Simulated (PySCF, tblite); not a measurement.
C3H11ClOSi2.
SMILES: `C[SiH2]O[Si@@H](C)CCl`

Jobs on this species (18 atoms, 82 electrons) with PySCF (density fitting) and tblite. Hardware of each: one thread of an Intel Xeon at 2.50 GHz (shared host). Other jobs ran on the host; a repeat could differ by tens of per cent or more.

```tsv
level and settings	work	basis functions	SCF cycles	wall time
CAM-B3LYP/def2-SVPD	8 singlets by full TDDFT, 3 Tamm–Dancoff triplets, polarisability	246	?	?
PBE0/pcSseg-1	shieldings, charges and field gradients, density and orbital grids written	195	?	?
GFN2-xTB	Hessian by finite differences	–	–	–
GFN2-xTB	L-BFGS relaxation	–	–	–
```

Task: Fill in the missing figures.

Result: 
- CAM-B3LYP/def2-SVPD; 8 singlets by full TDDFT, 3 Tamm–Dancoff triplets, polarisability: 2.4 min, 13 SCF cycles
- PBE0/pcSseg-1; shieldings, charges and field gradients, density and orbital grids written: 1.8 min, 13 SCF cycles

---

C5H6BFSi.
SMILES: `B[Si@@](F)(C#C)C#CC`

Jobs on this species (14 atoms, 64 electrons) with PySCF (density fitting) and tblite. Hardware of each: one thread of an Arm Neoverse N1, no GPU (shared host). The host was shared with other jobs, so the times are rough.

All jobs:

| level and settings | work | basis functions | SCF cycles | wall time |
| --- | --- | --- | --- | --- |
| GFN2-xTB | Hessian by finite differences | – | – | – |
| GFN2-xTB | L-BFGS relaxation | – | – | – |
| PBE0/pcSseg-1 | shieldings, charges and field gradients, density and orbital grids written | 173 | 15 | 63 s |

---

Species: C5H12BBrO.
SMILES: `C[B@@H-](Br)[O+]1CCCC1`

Jobs on this species (20 atoms, 90 electrons) with PySCF (density fitting) and tblite. Hardware of each: Arm Neoverse N1, one thread (shared host). Times come from a shared host and carry two figures at best.

| level and settings | work | basis functions | SCF cycles | wall time |
| --- | --- | --- | --- | --- |
| GFN2-xTB | L-BFGS relaxation | – | – | – |
| PBE0/pcSseg-1 | shieldings, ring-centre shieldings, charges and field gradients | 220 | 11 | 86 s |
| GFN2-xTB | Hessian by finite differences | – | – | – |

Task: Fill in the missing figures.

Result: 

---

C₃H₁₁NOSi₂.
SMILES: `CC(=O)[Si@](C)(N)[SiH3]`

Jobs on this species (18 atoms, 72 electrons) with PySCF (density fitting) and tblite. Hardware of each: one thread of an Arm Neoverse N1, no GPU (shared host). Times come from a shared host and carry two figures at best.

```tsv
level and settings	work	basis functions	SCF cycles	wall time
PBE0/pcSseg-1	shieldings, charges and field gradients	188	?	?
GFN2-xTB	Hessian by finite differences	–	–	–
CAM-B3LYP/def2-SVPD	8 singlets by full TDDFT, 3 Tamm–Dancoff triplets, polarisability	239	14	2.0 min
GFN2-xTB	L-BFGS relaxation	–	–	–
```

Fill in the missing figures.

- PBE0/pcSseg-1; shieldings, charges and field gradients: 58 s, 14 SCF cycles
